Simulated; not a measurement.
These are the eigenvalues of the occupied orbitals of an atom or ion with whole-number occupations (hartree). All-electron calculation, scalar-relativistic Kohn-Sham, LB94 model potential, spin-polarised, spherical densities, finite nucleus; Fermi nuclear charge, rms radius of each element as measured or else 0.836 A^(1/3) + 0.57 fm. Program: a radial shooting solver on a logarithmic mesh with Libxc functionals.

1s down: -5816.815
1s up: -5816.495
2s up: -1440.041
2s down: -1437.353
2p up: -1232.634
2p down: -1229.989

Which element is it, and in what charge state? The configuration may be excited. Open shells, if any, are filled with parallel spins first.

Answer. Z = 101, mendelevium, charge +93: Md93+ in [He] 2s2 2p4. The list shows which subshells hold electrons but not how many an open one holds; the 1s level, -5816.8 hartree, gives Z - s = 107.9 by -(Z - s)^2/2, which with screening and relativity narrows Z to a few neighbours, and the depths of the outer levels then fix element, charge and occupations together.

The calculation behind this took 0.1 s on one thread (processor not recorded).
